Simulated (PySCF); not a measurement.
Job file and geometry (Å, from PBE0-D3(BJ)/def2-SVP) of an NMR shielding run on C2H6F4N2Sn2, GIAO PBE0/pcSseg-1 Sn:def2-TZVP NMR shielding, core potentials past Kr, else non-relativistic, gas phase (PySCF); density fitting, a coarse starting grid and PySCF grid level 2 are the driver's defaults:

```
$ OMP_NUM_THREADS=1 python probes_run.py task.json out

{"job": {"kind": "nmr", "xc": "PBE0", "basis": {"default": "pcSseg-1", "Sn": "def2-TZVP"}}, "charge": 0, "multiplicity": 1}
Sn     1.386738    -0.044922     0.550218
F      2.474782     1.493213     0.949331
F      2.585669    -1.460937     1.052530
N     -0.502715    -0.127399     1.274022
C     -1.032174    -0.027481     2.615682
Sn    -1.388997     0.003493    -0.541999
F     -2.625128    -1.363887    -1.088164
F     -2.447060     1.572574    -0.896593
N      0.497624    -0.111078    -1.267796
C      1.028712     0.009706    -2.607118
H     -0.374417    -0.542906     3.333914
H     -2.013333    -0.524105     2.685614
H     -1.157305     1.013899     2.961060
H      1.991405    -0.519348    -2.693981
H      1.190174     1.055721    -2.922056
H      0.351666    -0.460483    -3.338234
```

Question: What does the program print?

Answer: 
```
coarse grid: 72688 points
cycle   1  E = -1012.7626112521  dE = -6.948e+01  |g| = 4.166e+00  |ddm| = 4.419e+01
cycle   2  E = -969.7047174376  dE =  4.306e+01  |g| = 1.532e+01  |ddm| = 3.003e+01
cycle   3  E = -1016.3976462497  dE = -4.669e+01  |g| = 1.484e+00  |ddm| = 2.729e+01
cycle   4  E = -1016.7149478746  dE = -3.173e-01  |g| = 6.081e-01  |ddm| = 1.573e+00
cycle   5  E = -1016.7703760581  dE = -5.543e-02  |g| = 3.758e-01  |ddm| = 7.502e-01
cycle   6  E = -1016.7992488731  dE = -2.887e-02  |g| = 8.649e-02  |ddm| = 3.632e-01
cycle   7  E = -1016.8003280753  dE = -1.079e-03  |g| = 2.798e-02  |ddm| = 6.694e-02
cycle   8  E = -1016.8004651474  dE = -1.371e-04  |g| = 9.931e-03  |ddm| = 2.909e-02
cycle   9  E = -1016.8004803110  dE = -1.516e-05  |g| = 1.813e-03  |ddm| = 7.279e-03
cycle  10  E = -1016.8004808068  dE = -4.958e-07  |g| = 1.074e-03  |ddm| = 1.945e-03
final grid: 151136 points
cycle  11  E = -1016.8003434858  dE =  8.479e-08  |g| = 2.239e-03  |ddm| = 2.968e-03
cycle  12  E = -1016.8003395222  dE =  3.964e-06  |g| = 4.857e-03  |ddm| = 5.267e-03
cycle  13  E = -1016.8003445041  dE = -4.982e-06  |g| = 2.737e-04  |ddm| = 3.708e-03
cycle  14  E = -1016.8003445164  dE = -1.230e-08  |g| = 6.552e-05  |ddm| = 2.107e-04
cycle  15  E = -1016.8003445171  dE = -6.844e-10  |g| = 1.233e-05  |ddm| = 4.933e-05
converged SCF energy = -1016.8003445171

GIAO shielding tensors (ppm)
atom      isotropic    diamagn.    paramagn.     s11        s22        s33       span
  0 Sn         nan         nan         nan        nan        nan        nan        nan
  1 F      339.578     475.503    -135.925    242.579    340.620    435.536    192.957
  2 F      344.726     474.786    -130.060    245.672    348.983    439.523    193.851
  3 N      201.093     332.350    -131.257    117.050    229.011    257.219    140.168
  4 C      145.530     237.817     -92.287    121.315    125.018    190.258     68.942
  5 Sn         nan         nan         nan        nan        nan        nan        nan
  6 F      344.641     474.785    -130.144    245.272    348.928    439.724    194.452
  7 F      339.726     475.496    -135.770    242.806    340.774    435.599    192.793
  8 N      201.127     332.331    -131.204    117.070    229.322    256.989    139.919
  9 C      145.538     237.870     -92.332    121.328    125.055    190.231     68.903
 10 H       28.243      26.601       1.641     22.113     25.606     37.009     14.896
 11 H       28.252      26.604       1.648     22.128     25.581     37.047     14.919
 12 H       27.884      26.462       1.422     22.257     24.662     36.732     14.475
 13 H       28.254      26.613       1.641     22.145     25.570     37.048     14.903
 14 H       27.887      26.483       1.404     22.256     24.676     36.730     14.475
 15 H       28.245      26.632       1.614     22.112     25.621     37.003     14.892
```

Sn is described by an effective core potential, so it has no shielding of its own here; spin–orbit effects on the atoms bonded to it, which can be large, are absent, and the values of these neighbours are rough.

Size and cost of the density-fitted run: 266 basis functions, 92 s wall time on 1 thread of an Arm Neoverse V1, shared host; peak memory 1.4 GiB.
